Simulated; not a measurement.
CH2Si, SMILES `C=[Si]` (charge 0, multiplicity 3).

Cartesian coordinates (Å):
SMILES: C=[Si]
```xyz
4

C     -0.1660     0.0004    -0.0562
Si     1.7052    -0.0150    -0.0497
H     -0.7667     0.9102    -0.0738
H     -0.7817    -0.8993    -0.0428
```
Charge 0, spin multiplicity 3.

Q: Give the natural occupations of the active orbitals, the CASSCF energy and the corrected energy for frozen-core SC-NEVPT2@CASSCF(2e,2o)/cc-pVTZ // B3LYP-D3(BJ)/def2-TZVP.

A: 
```yaml
natural_occupations: 1.00, 1.00
CASSCF energy: -327.8726 Ha
corrected_energy: -328.1011 Ha
```
